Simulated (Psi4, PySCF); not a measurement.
Interaction energy at the lowest point of the other level's approach curve of weakly bound pairs, at RKS-B3LYP/6-31G* and at SAPT0.

Values in kJ/mol, from Psi4 and PySCF. Where two bases are given, the first is that of RKS-B3LYP/6-31G*. SAPT0 is a level with its own limits. RKS-B3LYP/6-31G* carries no counterpoise correction, SAPT0 does. The orientations were chosen at GFN2-xTB, which favours that level's own wells.

```tsv
system	basis	RKS-B3LYP/6-31G*	SAPT0	RKS-B3LYP/6-31G* − SAPT0
ClB(Cl)Cl.FF singlet	6-31G* / jun-cc-pVDZ	-1.5	-0.4	-1.1
ClB(Cl)Cl.N#N singlet	6-31G* / jun-cc-pVDZ	-0.8	-3.2	2.4
C.C1CC1 singlet	6-31G* / jun-cc-pVDZ	0.1	-2.5	2.5
C#C.O=C=O singlet	6-31G* / jun-cc-pVDZ	-7.1	-8.1	1.0
CC.F singlet	6-31G* / jun-cc-pVDZ	-6.6	-3.0	-3.6
CCl.F[Si](F)(F)F singlet	6-31G* / jun-cc-pVDZ	-7.7	-6.3	-1.4
CC.O=C=S singlet	6-31G* / jun-cc-pVDZ	0.4	-3.0	3.3
BrBr.O[SiH3] singlet	6-31G* / jun-cc-pVDZ	0.0	-0.9	0.8
FC(F)(F)F.[CH3][Al]([CH3])[CH3] singlet	6-31G* / jun-cc-pVDZ	-5.6	-0.3	-5.3
C.C#C singlet	6-31G* / jun-cc-pVDZ	-1.7	-1.1	-0.6
```

The mean difference from SAPT0 is -0.2 kJ/mol (median 0.1) and the mean absolute one 2.2 kJ/mol (median 1.9); RKS-B3LYP/6-31G* lies above in 5 and below in 5 of 10 cases. It is closest for C.C#C singlet (-0.6), BrBr.O[SiH3] singlet (0.8), C#C.O=C=O singlet (1.0) and furthest off for FC(F)(F)F.[CH3][Al]([CH3])[CH3] singlet (-5.3), CC.F singlet (-3.6), CC.O=C=S singlet (3.3).
